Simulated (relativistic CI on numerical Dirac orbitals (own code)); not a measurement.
## Np LXXVI: q coefficients

Method of calculation: Dirac-Coulomb-Breit CI, orbitals from a KLI potential per configuration, derivatives by finite differences, unscaled Slater integrals, QED left out (own radial code, finite nucleus).

CI space (outside the closed core [Ne]): 3s2 3p6, 3s2 3p5 3d, 3s 3p6 3d, 3p6 3d2, 3p5 3d3. Double excitations out of closed p, d and f shells are left out; levels of such configurations are missing from the list, as are those of other unlisted configurations, and high levels can miss mixing partners.

With x = (α/α₀)² − 1 an excitation energy changes as ω = ω₀ + qx; K = 2q/ω₀ is the relative enhancement. Terms are leading LS components, so labels can repeat.

Lowest level 3s2 3p6 1S_0.

| Level | ω₀ (cm⁻¹) | q (cm⁻¹) | K |
| --- | --- | --- | --- |
| 3s2 3p5 3d 3P°_0 | 2603515 | 258000 | 0.198 |
| 3s2 3p5 3d 3P°_1 | 2738795 | 271000 | 0.198 |
| 3s2 3p5 3d 3F°_3 | 2759581 | 240000 | 0.174 |
| 3s2 3p5 3d 3D°_2 | 2810444 | 253600 | 0.18 |
| 3s2 3p5 3d 3F°_4 | 4500421 | 2.122e+06 | 0.943 |
| 3s2 3p5 3d 1D°_2 | 4564740 | 2.136e+06 | 0.936 |
| 3s2 3p5 3d 3D°_3 | 4683306 | 2.137e+06 | 0.913 |
| 3s2 3p5 3d 1P°_1 | 5003603 | 2.167e+06 | 0.866 |
| 3s2 3p5 3d 3F°_2 | 11335052 | 1.24e+07 | 2.19 |
| 3s2 3p5 3d 3D°_1 | 11743039 | 1.248e+07 | 2.13 |
| 3s2 3p5 3d 3P°_2 | 13175991 | 1.432e+07 | 2.17 |
| 3s2 3p5 3d 3F°_3 | 13229351 | 1.432e+07 | 2.16 |
| 3s 3p6 3d 3D_1 | 14008827 | 1.329e+07 | 1.9 |
| 3s 3p6 3d 3D_2 | 14088390 | 1.331e+07 | 1.89 |
| 3s 3p6 3d 3D_3 | 15824911 | 1.518e+07 | 1.92 |
| 3s 3p6 3d 1D_2 | 15980145 | 1.522e+07 | 1.91 |
| 3p6 3d2 3F_2 | 28200504 | 2.661e+07 | 1.89 |
| 3p6 3d2 3P_0 | 28479822 | 2.665e+07 | 1.87 |
| 3p6 3d2 3F_3 | 29974399 | 2.85e+07 | 1.9 |
| 3p6 3d2 3P_2 | 30093586 | 2.85e+07 | 1.89 |
| 3p6 3d2 1G_4 | 30126370 | 2.849e+07 | 1.89 |
| 3p6 3d2 3P_1 | 30157058 | 2.853e+07 | 1.89 |
| 3p5 3d3 3D°_2 | 30841701 | 2.686e+07 | 1.74 |

At this charge energies of transitions that change n are usually good to better than 1 %, and those within a shell (Δn = 0) to a few per cent.
